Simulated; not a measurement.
Reactions of `F[SiH2][SiH](F)F`.

Isolated molecules relaxed with PBE0-D4/def2-TZVP; ΔE leaves out vibrations. CBS: MP2 limit from def2 TZ/QZ plus the TZ coupled-cluster correction, frozen cores. This one scheme is used for every species, atoms too. DFT in def2-TZVPP. B3LYP here is the variant with VWN-RPA as its local correlation; programs differ in this. No spin–orbit coupling; open shells (•) take unrestricted orbitals. Spin–orbit coupling would lower the free atoms: a little for F, Si. For Ge outer-core shells are correlated without core-valence functions, so the limit isn't a true one: a few kJ/mol of doubt a bond, and 10 to 20 or more in all where bonds break to atoms. Scalar relativity is left out up to krypton. One conformer a species, not always the lowest.

```json
{"reaction": "`F[SiH2][SiH](F)F` + `SS` → `F[SiH2]SS` + `F[SiH2]F`", "B3LYP-D4 (kJ/mol)": "-82", "r2SCAN-D4 (kJ/mol)": "-88", "CCSD(T)/CBS(def2) (kJ/mol)": "-92"}
{"reaction": "`F[SiH2][SiH](F)F` + `[NH2][GeH3]` → `F[SiH](F)[NH][GeH3]` + `F[SiH3]`", "B3LYP-D4 (kJ/mol)": "-112", "r2SCAN-D4 (kJ/mol)": "-111", "CCSD(T)/CBS(def2) (kJ/mol)": "-118"}
{"reaction": "`F[SiH2][SiH](F)F` + H₂ → `F[SiH2][SiH2]F` + H–F", "B3LYP-D4 (kJ/mol)": "129", "r2SCAN-D4 (kJ/mol)": "134", "CCSD(T)/CBS(def2) (kJ/mol)": "125"}
{"reaction": "`F[SiH2][SiH](F)F` + `O=CO` → `O=CO[SiH2]F` + `F[SiH2]F`", "B3LYP-D4 (kJ/mol)": "-113", "r2SCAN-D4 (kJ/mol)": "-112", "CCSD(T)/CBS(def2) (kJ/mol)": "-122"}
{"reaction": "`F[SiH2][SiH](F)F` + NH₃ → `N[SiH](F)[SiH2]F` + H–F", "B3LYP-D4 (kJ/mol)": "75", "r2SCAN-D4 (kJ/mol)": "77", "CCSD(T)/CBS(def2) (kJ/mol)": "72"}
{"reaction": "`F[SiH2][SiH](F)F` + `O[SiH](O)O` → `O[SiH](O)O[SiH2]F` + `F[SiH2]F`", "B3LYP-D4 (kJ/mol)": "-151", "r2SCAN-D4 (kJ/mol)": "-148", "CCSD(T)/CBS(def2) (kJ/mol)": "-156"}
{"reaction": "`F[SiH2][SiH](F)F` + `C=C` → `C=C[SiH](F)[SiH2]F` + H–F", "B3LYP-D4 (kJ/mol)": "139", "r2SCAN-D4 (kJ/mol)": "139", "CCSD(T)/CBS(def2) (kJ/mol)": "136"}
{"reaction": "`F[SiH2][SiH](F)F` → 3 F• + 3 H• + 2 Si•", "B3LYP-D4 (kJ/mol)": "2925", "r2SCAN-D4 (kJ/mol)": "2946", "CCSD(T)/CBS(def2) (kJ/mol)": "2968"}
{"reaction": "`F[SiH2][SiH](F)F` + `SBS` → `F[SiH2][SiH](F)S` + `FBS`", "B3LYP-D4 (kJ/mol)": "20", "r2SCAN-D4 (kJ/mol)": "20", "CCSD(T)/CBS(def2) (kJ/mol)": "24"}
{"reaction": "`F[SiH2][SiH](F)F` + `OBO` → `OB(O)[SiH2]F` + `F[SiH2]F`", "B3LYP-D4 (kJ/mol)": "10", "r2SCAN-D4 (kJ/mol)": "9", "CCSD(T)/CBS(def2) (kJ/mol)": "6"}
```

Largest T1 diagnostic: 0.016, for `O=CO`.

Wall-clock times of runs on species here (2 to 12 atoms): PBE0-D4/def2-TZVPP single point (23 runs), 0.05 to 4.9 s each on 2 to 4 threads, plus one NVIDIA H100 GPU for one of the runs; B3LYP-D4/def2-TZVPP single point (23 runs), 0.1 to 6 s each on 2 to 4 threads, plus one NVIDIA H100 GPU for one of the runs; CCSD(T)/def2-TZVPP single point (23 runs), 0.1 s to 16 min each on 2 to 4 threads, plus one NVIDIA H100 GPU for 2 of the runs; PBE0-D4/def2-TZVP vibrational analysis (18 runs), 0.15 s to 3.1 min each on 2 to 4 threads. They ran on various AMD EPYC, Arm Neoverse and Intel Xeon processors (where recorded). Some hosts and some GPUs were shared, so the times are rough. The program was a development build.
